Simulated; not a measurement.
Excited configurations of Sg: one electron is placed in a higher orbital outside [Rn] 5f14 6d3 7s2. The ground configuration is [Rn] 5f14 6d4 7s2. Method: Dirac Kohn-Sham, PBE, spin-unpolarised, spherical densities, point nucleus; open shells are shared between the two j in proportion to 2j + 1; computed with a radial shooting solver on a logarithmic mesh with Libxc functionals. Excitation = E - E(ground); binding = E(ion) - E, where the ion is the core of charge +1; n* = 1/sqrt(2 binding) in atomic units, and the quantum defect is n - n*. Eigenvalue and <r> are those of j = l + 1/2.

[
 {"outer orbital": "6f", "excitation (eV)": "6.724", "binding (eV)": "0.919", "n*": "3.848", "eigenvalue (eV)": "-0.430", "<r> (bohr)": "17.04"},
 {"outer orbital": "7p", "excitation (eV)": "2.954", "binding (eV)": "4.690", "n*": "1.703", "eigenvalue (eV)": "-1.801", "<r> (bohr)": "4.962"},
 {"outer orbital": "7d", "excitation (eV)": "6.081", "binding (eV)": "1.562", "n*": "2.951", "eigenvalue (eV)": "-0.709", "<r> (bohr)": "10.81"},
 {"outer orbital": "7f", "excitation (eV)": "7.002", "binding (eV)": "0.641", "n*": "4.607", "eigenvalue (eV)": "-0.367", "<r> (bohr)": "28.67"}
]

The Delta-SCF ionisation energy is 7.643 eV (NIST Atomic Spectra Database: 7.8 eV, semi-empirical). Self-interaction in the functional shifts the binding energies and quantum defects, so they are the method's values and not measured ones. Spin polarisation and multiplet splitting are left out, so open shells lie too high by an amount that depends on their filling. Sharing an open shell by 2j + 1 raises it above the true ground level by a part of the spin-orbit splitting, which enters the differences from NIST.

Beside tabulated values, note that spin-unpolarised runs miss the spin-polarisation part of the exchange energy of open shells.

Run times: 6 timed runs behind this took 0.22 to 0.33 s of wall time each (median 0.25 s), on one thread (processor not recorded).
